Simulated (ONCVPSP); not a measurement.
# Plane-wave convergence, ONCV potential for Pa (Z = 91)

```json
{"Element": "Pa (Z = 91)", "Generator": "ONCVPSP 4.0.1", "Type": "optimised norm-conserving Vanderbilt (ONCV)", "Functional": "LDA (Perdew-Wang 92)", "Relativity": "scalar-relativistic", "Frozen core": "[Xe] 4f14 5d10", "Valence charge": "13", "Reference configuration": "5f1 6s2 6p6 6d2 7s2", "Partial waves": "6s+7s: rc 2.40 bohr, ncon 4, nbas 8, qcut 4.4 1/bohr, 2 projectors; 6p: rc 1.90 bohr, ncon 5, nbas 8, qcut 4.2 1/bohr, 2 projectors, debl 0.7 Ha; 6d: rc 3.75 bohr, ncon 3, nbas 7, qcut 4.8 1/bohr, 2 projectors, debl 2.9 Ha; 5f: rc 1.90 bohr, ncon 4, nbas 8, qcut 9.5 1/bohr, 2 projectors, debl 3.2 Ha", "Local potential": "polynomial inside 1.75 bohr (lpopt 3, dvloc0 4 Ha)", "Core correction": "none"}
```

In the p channel the program set the typed energies aside and used -0.901, 0.250 Ha.

For each optimised wave give the share of its norm inside rc, the residual kinetic energy above qcut (Ha) and the cutoffs (Ha) for errors of 10, 1, 0.1 and 0.01 mHa per electron.

```
         wave  norm inside rc  residual KE  10 mHa  1 mHa  0.1 mHa  0.01 mHa
           6s           0.960      6.3e-05     5.4    7.6      9.5      28.2
           7s           0.089      8.7e-05     4.5    7.5      9.7      24.4
           6p           0.587      1.3e-02     9.6   38.5     50.1      56.9
p projector 2           0.115      6.6e-03     7.9   20.9     63.2      74.0
           6d           0.755      5.3e-10     3.4    4.8      6.1       7.0
d projector 2           0.198      6.9e-07     5.7    8.1      8.9       9.8
           5f           0.781      4.4e-07    28.3   33.5     37.6      41.2
f projector 2           0.199      1.0e-05    31.2   36.8     41.4      45.8
```

The occupied waves need 38 Ha and 50 Ha for 1 and 0.1 mHa.

The ONCVPSP run behind this needed 7.6 s of wall time on one thread (processor not recorded).
